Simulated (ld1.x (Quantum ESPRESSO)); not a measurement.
## Pseudopotential generation for mendelevium (Md): TM semilocal, PBE, scalar-relativistic.

```json
{
 "Element": "Md (Z = 101)",
 "Generator": "ld1.x (Quantum ESPRESSO) 7.5",
 "Type": "norm-conserving Troullier–Martins (semilocal form)",
 "Functional": "PBE",
 "Relativity": "scalar-relativistic",
 "Frozen core": "[Xe] 4f14 5d10",
 "Valence charge": "23",
 "Reference configuration": "5f13 6s2 6p6 6d0 7s1 7p0 (charge +1)",
 "Partial waves": "6s (bound): rc 1.65 bohr; 6d (bound, empty): rc 2.90 bohr; 5f (bound): rc 1.05 bohr; 6p (bound): rc 2.05 bohr",
 "Local potential": "the p channel",
 "Core correction": "a·sin(br)/r model core inside 1.00 bohr"
}
```

Occupied shells without a wave of their own: 7s. They enter only through the test configuration that unscreens the potential, and ld1.x also counts them in the model core charge.

All-electron outer shells of the reference configuration (PBE, scalar-relativistic, ld1.x):

| shell | level (eV) | outermost node (bohr) | outermost maximum (bohr) |
| --- | --- | --- | --- |
| 5p | -299.07 | 0.35 | 0.60 |
| 5d | -148.41 | 0.37 | 0.67 |
| 6s | -68.98 | 0.65 | 1.12 |
| 6p | -32.20 | 0.75 | 1.38 |
| 5f | -12.31 | 0.36 | 0.81 |
| 7s | -9.68 | 1.47 | 2.96 |
| 6d | -6.10 | 0.89 | 2.22 |
| 7p | -5.15 | 1.94 | 4.25 |

**Question.** Does the generator finish with these settings?

**Answer.** Yes, a potential is produced.

**Question.** Estimate the cutoffs (Ry, on a coarse ladder) from which the occupation-weighted sum of valence levels, in a spherical-Bessel basis at the reference potential, stays within 10 and 1 mRy of its value at 400 Ry.

**Answer.** 200 Ry and 300 Ry.

**Question.** Which valence shell sets the plane-wave cutoff?

**Answer.** 5f: its level needs 200 Ry to come within 1 mRy, against 70 Ry for 6s.

Its largest configuration-test error is -1129 meV (5f12 6s2 6p6 6d0 7s0 7p0), which is poor. 1 of 7 tests not solved or not reliable. Not counted: 5f13 6s2 6p6 6d0 7s0 7p1 (solver errors, printed error -2.8 eV).

ld1.x takes every shell without a wave as core, so the model core holds the 7s electrons as well and exchange and correlation see them twice. This cancels in the reference configuration, but the file is broken for other ones, and its errors say nothing about a proper core correction.

The run behind this took 2.6 s on one thread (processor not recorded).
